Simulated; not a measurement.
A set of 12 reactions (redistribution), with CCSD(T)/CBS values in kJ/mol:

| reaction | ΔE |
| --- | --- |
| `[CH3][AlH][Se]C` + `[Cl][GeH3]` → `[CH3][AlH][Cl]` + `C[Se][GeH3]` | -36.9 |
| `[OH][AlH][I]` + `BO[SiH2]F` → `[AlH2][I]` + `BO[SiH](O)F` | 24.3 |
| `[PH2][GeH2][SH]` + `CN1C[SiH2]1` → `PN1C[SiH2]1` + `[CH3][GeH2][SH]` | -29.3 |
| `C[CH2][AlH][CH2]C` + `SB(S)Cl` → `C[CH2][AlH][SH]` + `CCB(S)Cl` | -84.3 |
| `[SiH3][SiH2][GeH2][GeH2][SiH2][GeH3]` + `[F][Ga]([SiH3])[Cl]` → `[F][Ga]([Cl])[GeH3]` + `[SiH3][SiH2][GeH2][GeH2][SiH2][SiH3]` | -2.4 |
| `CNBCN` + `[OH][AlH]/[CH]=C/F` → `NCB/C=C/F` + `C[NH][AlH][OH]` | 43.5 |
| `[CH3][Cd][F]` + `N[SiH](N)Cl` → `[F][Cd][Cl]` + `C[SiH](N)N` | -0.7 |
| `O[SiH2]BO[SiH3]` + `O[Si](Cl)(Cl)Cl` → `[SiH3]OBCl` + `O[SiH2][Si](O)(Cl)Cl` | -33.4 |
| `BB(C)C` + `[CH3][SnH2][CH2]Cl` → `B[CH2][SnH2][CH3]` + `CB(C)Cl` | -232.6 |
| `C[CH2][SbH][SH]` + `[NH2][Sn][NH2]` → `[NH2][SbH][SH]` + `C[CH2][Sn][NH2]` | 61.1 |
| `[SiH3]C[O][ZnH]` + `N/C=C/[SiH3]` → `[SiH3]/C=C/[SiH3]` + `NC[O][ZnH]` | -7.6 |
| `C=N[SiH2]N[SiH3]` + `N[SiH](N)Cl` → `C=N[SiH2]Cl` + `N[SiH](N)N[SiH3]` | -3.6 |

Program: an electronic-structure code. Geometries: PBE0-D4/def2-TZVP. ΔE: electronic, gas phase. CCSD(T)/CBS is the MP2 limit (def2-TZVPP, def2-QZVPP) plus CCSD(T) − MP2 in def2-TZVPP, frozen cores. This one scheme is used for every species. Double bonds are as drawn, so ΔE can hold a change between cis and trans. DFT in def2-TZVPP. B3LYP here is the variant with VWN-RPA as its local correlation; programs differ in this. Elements past krypton have def2 core potentials. For Cd, Ga, Ge, I, Sb, Se, Sn outer-core shells are correlated without core-valence functions, which leaves a few kJ/mol of doubt a bond. Scalar relativity is left out up to krypton. Each species was taken in one conformer, which may not be the lowest.

**Question.** Give the mean, mean absolute and largest difference (level minus CCSD(T)/CBS, kJ/mol) for: r2SCAN-D4, B3LYP-D4, B2PLYP, PBE, PBE0, B3LYP, HF/def2-TZVPP, MP2/def2-TZVPP, CCSD/def2-TZVPP, CCSD(T)/def2-TZVPP, HF/def2-QZVPP, SCS-MP2/def2-QZVPP, HF/CBS(def2), MP2/CBS(def2). (Best estimate.)

**Answer.** The calculation gave: 
```json
{"level": "r2SCAN-D4", "mean": "1.5", "mean absolute": "3.9", "largest": "14.3"}
{"level": "B3LYP-D4", "mean": "1.6", "mean absolute": "4.0", "largest": "9.1"}
{"level": "B2PLYP", "mean": "1.2", "mean absolute": "2.2", "largest": "6.9"}
{"level": "PBE", "mean": "4.1", "mean absolute": "6.7", "largest": "16.2"}
{"level": "PBE0", "mean": "2.2", "mean absolute": "4.0", "largest": "12.6"}
{"level": "B3LYP", "mean": "2.2", "mean absolute": "3.7", "largest": "9.8"}
{"level": "HF/def2-TZVPP", "mean": "-3.7", "mean absolute": "7.6", "largest": "-28.6"}
{"level": "MP2/def2-TZVPP", "mean": "0.5", "mean absolute": "3.9", "largest": "19.2"}
{"level": "CCSD/def2-TZVPP", "mean": "-0.3", "mean absolute": "1.2", "largest": "-3.1"}
{"level": "CCSD(T)/def2-TZVPP", "mean": "0.2", "mean absolute": "1.6", "largest": "6.7"}
{"level": "HF/def2-QZVPP", "mean": "-3.9", "mean absolute": "8.2", "largest": "-31.6"}
{"level": "SCS-MP2/def2-QZVPP", "mean": "0.3", "mean absolute": "2.4", "largest": "6.7"}
{"level": "HF/CBS(def2)", "mean": "-3.9", "mean absolute": "8.3", "largest": "-32.0"}
{"level": "MP2/CBS(def2)", "mean": "0.4", "mean absolute": "3.8", "largest": "12.5"}
```

The largest T1 diagnostic in the set is 0.017, for `[SiH3]C[O][ZnH]` (customary mark 0.02).

CCSD(T)/CBS is a level of theory with its own doubt, and the functionals carry their triple-zeta basis error, so these figures describe this set and don't rank the functionals.

Wall times of runs on species here (3 to 20 atoms): PBE0-D4/def2-TZVPP single point (47 runs), 0.6 to 8.5 s each on 2 to 6 threads, plus one NVIDIA H100 GPU for 3 of the runs; B3LYP-D4/def2-TZVPP single point (47 runs), 0.8 to 13 s each on 2 to 6 threads, plus one NVIDIA H100 GPU for 3 of the runs; CCSD(T)/def2-QZVPP single point (4 runs), 7.5 s to 1.9 min each on 2 to 4 threads, plus one NVIDIA H100 GPU for 3 of the runs; MP2/def2-QZVPP single point (41 runs), 3 to 55 s each on 2 to 6 threads, plus one NVIDIA H100 GPU for 3 of the runs; CCSD(T)/def2-TZVPP single point (45 runs), 1.6 s to 17 min each on 2 to 6 threads, plus one NVIDIA H100 GPU for 6 of the runs; PBE0-D4/def2-TZVP vibrational analysis (35 runs), 4.3 s to 6.4 min each on 2 to 4 threads, plus one NVIDIA H100 GPU for one of the runs. They ran on various AMD EPYC, Arm Neoverse and Intel Xeon processors (where recorded). Some hosts and some GPUs were shared with other jobs. The program was a development build.
